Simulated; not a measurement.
Two isomers of CH10BNSi2: A = `BN([SiH3])[SiH2]C`, B = `BN(C)[SiH2][SiH3]`.

Isolated molecules relaxed with PBE0-D4/def2-TZVP; ΔE leaves out vibrations. CCSD(T)/CBS is the MP2 limit (def2-TZVPP, def2-QZVPP) plus CCSD(T) − MP2 in def2-TZVPP, frozen cores. DFT in def2-TZVPP. B3LYP here is the variant with VWN-RPA as its local correlation; programs differ in this. Each species was taken in one conformer, which may not be the lowest.

A:

Z-matrix (Å, degrees):
```
Si
N 1 1.749
H 1 1.487 2 109.5
H 1 1.486 2 110.4 3 118.7
H 1 1.482 2 108.9 3 -120.4
Si 2 1.761 1 119.8 3 -53.0
B 2 1.407 1 122.2 3 126.5
C 6 1.860 2 111.3 1 109.1
H 6 1.490 2 106.2 1 -11.0
H 6 1.485 2 109.1 1 -128.2
H 7 1.203 2 119.2 1 179.6
H 7 1.199 2 120.6 1 -0.5
H 8 1.093 6 110.8 2 -59.2
H 8 1.092 6 110.5 2 60.9
H 8 1.093 6 110.6 2 -179.3
```

B:

```xyz
15

B     0.909   -0.097    1.410
N     0.777   -0.430    0.064
C     1.782   -1.223   -0.634
Si   -0.603    0.075   -0.900
Si   -2.132    1.335    0.337
H     0.056    0.557    1.942
H     1.871   -0.467    2.023
H     2.589   -1.483    0.051
H     1.349   -2.147   -1.029
H     2.206   -0.666   -1.476
H    -1.256   -1.144   -1.462
H    -0.101    0.854   -2.069
H    -1.512    2.583    0.852
H    -2.687    0.550    1.470
H    -3.249    1.702   -0.579
```

Which is lower in electronic energy at CCSD(T)/CBS, and by how much? (An estimate is asked.)

The calculation gave: A, by 122.0 kJ/mol.

Give E(B) − E(A) in kJ/mol with B3LYP, LDA (SPW92), CCSD/def2-TZVPP, B3LYP-D4, B2PLYP, CCSD(T)/def2-SVP, PBE-D4. (Best estimate.)

The calculation gave: B3LYP 114.5, LDA (SPW92) 94.2, CCSD/def2-TZVPP 121.5, B3LYP-D4 116.0, B2PLYP 121.4, CCSD(T)/def2-SVP 101.2, PBE-D4 97.8. None reverses the order clearly.

Does the order hold for the free energy at 298.15 K (harmonic terms from PBE0-D4)? (Estimate.)

Computed: Yes: G(B) − G(A) = +126.2 kJ/mol, for one conformer each. Modes under 60 cm⁻¹, often nearly free rotors, make the harmonic entropy too high.

Largest T1 diagnostic: 0.013.

At CCSD(T), def2-SVP lies −20.8 kJ/mol from the extrapolated value and def2-TZVPP −2.8 kJ/mol. From r2SCAN to r2SCAN0 (25 % exact exchange), in def2-TZVPP and without D4, E(B) − E(A) moves by +3.5 kJ/mol.

Wall times of runs on species here (15 atoms): PBE-D4/def2-TZVPP single point (2 runs), 3.4 to 3.7 s each on 2 to 4 threads, plus one NVIDIA H100 GPU for one of the runs; B3LYP-D4/def2-TZVPP single point (2 runs), 3.3 to 8 s each on 2 to 4 threads, plus one NVIDIA H100 GPU for one of the runs; PBE0-D4/def2-TZVP relaxation (2 runs), 17 to 34 s each on 2 to 4 threads, plus one NVIDIA H100 GPU for one of the runs; CCSD(T)/def2-TZVPP single point (2 runs), 5.5 s to 18 min each on 2 to 4 threads, plus one NVIDIA H100 GPU for one of the runs. They ran on AMD EPYC 7R13 or Arm Neoverse V1. The hosts and some GPUs were shared, so the times are rough. The program was a development build.
